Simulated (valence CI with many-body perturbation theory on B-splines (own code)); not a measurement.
## Energy levels of Lr62+

Level of theory: valence CI with perturbative core correlation (CI+MBPT): five valence electrons over a frozen Dirac-Fock core [Kr], a basis of 7 s, 7 p, 8 d, 6 f, 4 g, 1 h functions for each j, with the one-electron correlation potential Σ1 (screened to all orders), the two-electron term Σ2, the three-electron term Σ3, Breit, model QED; selected single and double excitations, second order for the rest, scaled by the run's own slope (own B-spline code, finite nucleus).

The last digits are not significant, and no measured levels were compared; by estimate large intervals hold to a few tenths of a per cent, small ones and those within an open d or f shell to about a per cent. Among the levels kept, up to 340 cm⁻¹ of a level comes from second order outside the variational space, and about a tenth of that is noise between levels of different J, which matters for small intervals. The list stops below the first excitations out of the core. Only levels of the ground parity were solved; by the run's estimate the other parity begins above the list, which can be wrong where configurations are misplaced.

Levels 1 to 24 of 24, with energies above the lowest level, (4d3/2^4 4d5/2) J=5/2. "Leading %" is the weight of the configuration and term that name the level; weights of strongly mixed levels are sums over their largest components and can fall short, so below about 35 % the name and the second component can differ from the true leading terms, or belong to a minority configuration. In the jj column 3d3/2^4 stands for four electrons in 3d with j = 3/2. Lifetimes count E1, E2, E3, M1 and M2 decay at the calculated energies, and are blank where another channel may lead or the interval is too uncertain; long ones can be off by a factor of two.

| No. | Configuration | Term | J | E (eV) | Leading % | Lifetime | Leading jj | Second component |
| --- | --- | --- | --- | --- | --- | --- | --- | --- |
| 1 | 4d5 | 2D | 5/2 | 0.00 | 28 |  | 4d3/2^4 4d5/2 (99 %) | 22 % 4d5 4P |
| 2 | 4d5 | 6S | 5/2 | 94.18 | 29 | 79.8 ns | 4d3/2^3 4d5/2^2 (99 %) | 25 % 4d5 4P |
| 3 | 4d5 | 4G | 7/2 | 101.10 | 29 | 184 ns | 4d3/2^3 4d5/2^2 (100 %) | 26 % 4d5 2F |
| 4 | 4d5 | 4D | 3/2 | 102.29 | 37 | 90.7 ns | 4d3/2^3 4d5/2^2 (100 %) | 25 % 4d5 4P |
| 5 | 4d5 | 2H | 11/2 | 102.46 | 48 |  | 4d3/2^3 4d5/2^2 (100 %) | 27 % 4d5 4G |
| 6 | 4d5 | 2G | 9/2 | 105.74 | 38 | 112 μs | 4d3/2^3 4d5/2^2 (99 %) | 23 % 4d5 4F |
| 7 | 4d5 | 2D | 5/2 | 108.23 | 42 | 6.95 μs | 4d3/2^3 4d5/2^2 (99 %) | 22 % 4d5 2F |
| 8 | 4d5 | 2F | 7/2 | 110.60 | 40 | 4.51 μs | 4d3/2^3 4d5/2^2 (99 %) | 38 % 4d5 2G |
| 9 | 4d5 | 2S | 1/2 | 111.33 | 37 | 31.6 μs | 4d3/2^3 4d5/2^2 (98 %) | 31 % 4d5 4P |
| 10 | 4d5 | 2D | 3/2 | 122.59 | 67 | 1.60 μs | 4d3/2^3 4d5/2^2 (98 %) | 15 % 4d5 4F |
| 11 | 4d5 | 6S | 5/2 | 194.35 | 40 | 44.0 ns | 4d3/2^2 4d5/2^3 (98 %) | 25 % 4d5 4G |
| 12 | 4d5 | 4D | 7/2 | 200.19 | 52 | 74.5 ns | 4d3/2^2 4d5/2^3 (100 %) | 43 % 4d5 4G |
| 13 | 4d5 | 4G | 11/2 | 200.92 | 51 | 111 ns | 4d3/2^2 4d5/2^3 (100 %) | 48 % 4d5 2I |
| 14 | 4d5 | 4G | 9/2 | 201.89 | 66 | 111 ns | 4d3/2^2 4d5/2^3 (99 %) | 34 % 4d5 2G |
| 15 | 4d5 | 2I | 13/2 | 204.53 | 100 | 574 ns | 4d3/2^2 4d5/2^3 (100 %) |  |
| 16 | 4d5 | 4D | 1/2 | 204.63 | 79 | 59.3 ns | 4d3/2^2 4d5/2^3 (99 %) | 19 % 4d5 2S |
| 17 | 4d5 | 4P | 3/2 | 205.82 | 54 | 48.2 ns | 4d3/2^2 4d5/2^3 (99 %) | 36 % 4d5 4F |
| 18 | 4d5 | 2F | 5/2 | 206.26 | 42 | 82.4 ns | 4d3/2^2 4d5/2^3 (99 %) | 34 % 4d5 4D |
| 19 | 4d5 | 2H | 9/2 | 209.98 | 52 | 77.9 ns | 4d3/2^2 4d5/2^3 (100 %) | 47 % 4d5 4F |
| 20 | 4d5 | 2G | 7/2 | 211.30 | 61 | 235 ns | 4d3/2^2 4d5/2^3 (100 %) | 36 % 4d5 2F |
| 21 | 4d5 | 2D | 3/2 | 212.20 | 81 | 182 ns | 4d3/2^2 4d5/2^3 (98 %) | 19 % 4d5 4D |
| 22 | 4d5 | 4F | 5/2 | 212.27 | 66 | 69.1 ns | 4d3/2^2 4d5/2^3 (99 %) | 26 % 4d5 2D |
| 23 | 4d5 | 4P | 1/2 | 216.27 | 51 | 103 ns | 4d3/2^2 4d5/2^3 (97 %) | 45 % 4d5 2P |
| 24 | 4d5 | 2G | 7/2 | 216.76 | 49 | 149 ns | 4d3/2^2 4d5/2^3 (99 %) | 30 % 4d5 2F |

The ionisation energy to 4d4 3P_0 of the next ion comes out as 4167.2 eV (NIST: 4165 ± 15 eV (theoretical)). All 24 levels together are meant to be complete up to 221.94 eV.

Run time: the run behind this needed 2.6 min of wall time on one thread of Arm Neoverse N1. The host was shared, so the time is rough.
